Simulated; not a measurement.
Reaction (formal exchange of groups at the Si–Ga bond): `[SiH3][Ga]([Cl])[Cl]` + `CO[SiH2]C` → `CO[SiH2]C[SiH3]` + `[Cl][GaH][Cl]`

Calculated with an electronic-structure code (gas phase, PBE0-D4/def2-TZVP geometries, no zero-point term in ΔE). CCSD(T)/CBS is the MP2 limit (def2-TZVPP, def2-QZVPP) plus CCSD(T) − MP2 in def2-TZVPP, frozen cores. For Ga outer-core shells are correlated without core-valence functions, which leaves a few kJ/mol of doubt a bond. Scalar relativity is left out up to krypton. Each species was taken in one conformer, which may not be the lowest.

`[SiH3][Ga]([Cl])[Cl]`:

Z-matrix (Å, degrees):
```
Si
Ga 1 2.395
H 1 1.485 2 108.3
H 1 1.483 2 110.0 3 -120.5
H 1 1.485 2 108.5 3 118.9
Cl 2 2.143 1 122.4 3 -61.4
Cl 2 2.141 1 124.2 3 118.4
```

`CO[SiH2]C`:

Z-matrix (Å, degrees):
```
C
O 1 1.406
H 1 1.092 2 108.4
H 1 1.097 2 111.7 3 -119.3
H 1 1.096 2 111.6 3 119.1
Si 2 1.646 1 122.9 3 170.6
C 6 1.864 2 112.5 1 66.4
H 6 1.493 2 109.3 1 -54.7
H 6 1.483 2 105.4 1 -172.6
H 7 1.093 6 111.6 2 -62.6
H 7 1.093 6 111.1 2 58.5
H 7 1.094 6 110.0 2 178.1
```

`CO[SiH2]C[SiH3]`:

Z-matrix (Å, degrees):
```
C
O 1 1.408
H 1 1.097 2 111.6
H 1 1.097 2 111.6 3 121.5
H 1 1.091 2 108.3 3 -119.2
Si 2 1.645 1 122.4 3 -60.7
C 6 1.855 2 107.8 1 179.9
H 6 1.492 2 109.9 1 -59.2
H 6 1.492 2 109.9 1 59.1
Si 7 1.872 6 114.9 2 -180.0
H 7 1.095 6 108.5 2 -58.1
H 7 1.095 6 108.5 2 58.1
H 10 1.487 7 110.5 6 -60.0
H 10 1.487 7 110.7 6 180.0
H 10 1.487 7 110.5 6 59.9
```

`[Cl][GaH][Cl]`:

```xyz
4

Cl    1.900   -0.572   -0.451
Ga   -0.027    0.173    0.058
Cl   -1.619   -1.225   -0.147
H    -0.254    1.623    0.540
```

```tsv
species	MP2/def2-QZVPP energy (Eh)
`[SiH3][Ga]([Cl])[Cl]`	-3134.18023
`CO[SiH2]C`	-445.09528
`CO[SiH2]C[SiH3]`	-735.34612
`[Cl][GaH][Cl]`	-2843.92195
```

(1) Work out ΔE.

Largest T1 diagnostic among the species: 0.012.

Results:

(1) ΔE = (-735.34612) + (-2843.92195) − (-3134.18023) − (-445.09528) = 0.00744 Eh = +0.20 eV. CCSD(T)/CBS gives +0.26 eV.

From PBE to PBE0 (25 % exact exchange), in def2-TZVPP and without D4, ΔE moves by −0.05 eV.

Wall times of runs on species here (4 to 15 atoms): PBE0-D4/def2-TZVPP single point (4 runs), 1.9 to 5 s each on 2 to 4 threads, plus one NVIDIA H100 GPU for one of the runs; CCSD(T)/def2-QZVPP single point, 13 s on one NVIDIA H100 GPU, with 2 threads; PBE0-D4/def2-TZVP relaxation (4 runs), 7.5 to 20 s each on 2 to 4 threads, plus one NVIDIA H100 GPU for 2 of the runs; PBE0-D4/def2-TZVP vibrational analysis (3 runs), 37 s to 1.8 min each on 2 to 4 threads, plus one NVIDIA H100 GPU for one of the runs. They ran on AMD EPYC 7R13 or Arm Neoverse V2 (where recorded). Some hosts and some GPUs were shared, and the program was a development build.
